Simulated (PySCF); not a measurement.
C₅H₉NO₂.
Geometry (PBE0-D3(BJ)/def2-SVP, Å), atoms numbered from 1 in this order:
```
atom  x, y, z in Å
O1     1.679    0.979   -1.360
N2     1.989    0.313   -0.397
O3     3.106   -0.066   -0.140
C4     0.889   -0.133    0.532
C5     0.080   -1.234   -0.171
C6    -1.083   -0.494   -0.824
C7    -1.455    0.542    0.234
C8    -0.107    1.005    0.811
H9     1.430   -0.496    1.413
H10   -0.295   -1.918    0.607
H11    0.694   -1.834   -0.859
H12   -0.736    0.006   -1.741
H13   -1.914   -1.162   -1.094
H14   -2.047    1.377   -0.167
H15   -2.061    0.066    1.022
H16   -0.159    1.223    1.887
H17    0.241    1.916    0.306
```

Level: wB97X-D/def2-SVPD in PySCF, non-relativistic, on one gas-phase PBE0-D3(BJ)/def2-SVP geometry that isn't relaxed in the solvent. The solvent is an IEF-PCM continuum (cavity from Bondi-type radii × 1.2). Only the electrostatic response of the medium enters.

Gas phase at wB97X-D/def2-SVPD: HOMO -10.51 eV, LUMO 0.04 eV, dipole 4.00 D.

Problem. What does the continuum do to the energy, the frontier levels and the dipole at wB97X-D/def2-SVPD in chloroform and water?

Solution. 
```
   solvent      ε  E(solvent) − E(gas) (kJ/mol)  polarisation term (kJ/mol)  distortion of the solute (kJ/mol)  HOMO (eV)  LUMO (eV)  dipole (D)
chloroform  4.711                        -18.02                      -20.34                               2.32     -10.63      -0.11        4.75
     water  78.36                        -25.32                      -30.09                               4.77     -10.65      -0.17        5.07
```

The polarisation term is half the interaction of the solute with the surface charges that it induces; the rest is the cost of distorting the solute's density. The sum is the electrostatic part of solvation alone. The atom shares or the degeneracy of the HOMO differ from the gas phase in water, so that column needn't follow one orbital. From chloroform to water the lowering changes by a factor 1.40, Onsager's factor (ε − 1)/(2ε + 1) by 1.38 and ε itself by 16.6.

Problem. Which radius a makes the point-dipole formula ΔE = −[(ε − 1)/(2ε + 1)]·μ²/a³ give the value in water, with the gas-phase dipole?

Solution. μ = 1.574 au and |ΔE| = 0.00964 Eh give a = 2.65 Å; the farthest nucleus lies 3.10 Å from the centroid of the nuclei, so such a sphere wouldn't even hold the nuclei. The formula assumes a rigid point dipole at the centre of a sphere.

Problem. Give the dipole vector in the frame of the coordinates (D, pointing from negative to positive charge), gas and water.

Solution. Gas (-3.33, -0.98, 1.99), solvent (-4.08, -1.32, 2.70). Its length changes by +27 % and its direction by 3°.

Problem. How does the static polarisability (wB97X-D/def2-SVPD, frozen core, with the continuum's full static response) change?

Solution. 
```json
{"medium": "gas", "isotropic (au)": "72.3", "principal values (au)": "65.9, 68.4, 82.7", "⟨r²⟩ of the electrons (bohr²)": "910.4"}
{"medium": "chloroform", "isotropic (au)": "89.7", "principal values (au)": "81.0, 86.6, 101.7", "⟨r²⟩ of the electrons (bohr²)": "910.7"}
{"medium": "water", "isotropic (au)": "99.0", "principal values (au)": "89.0, 97.1, 111.0", "⟨r²⟩ of the electrons (bohr²)": "910.8"}
```

The isotropic value in water is 1.37 times the gas-phase one; no cavity-field correction is applied. ⟨r²⟩ is taken about the centre of nuclear charge.

wB97X-D is run here without its empirical dispersion term; that term would change no orbital, density or response property at a fixed geometry.

Time and hardware: 3 timed runs behind this (TDDFT wB97X-D/def2-SVPD; inputs of 17 atoms) took 39 to 48 s of wall time each, on one thread of AMD EPYC 7B13. The hosts were shared with other jobs, which can slow a run.
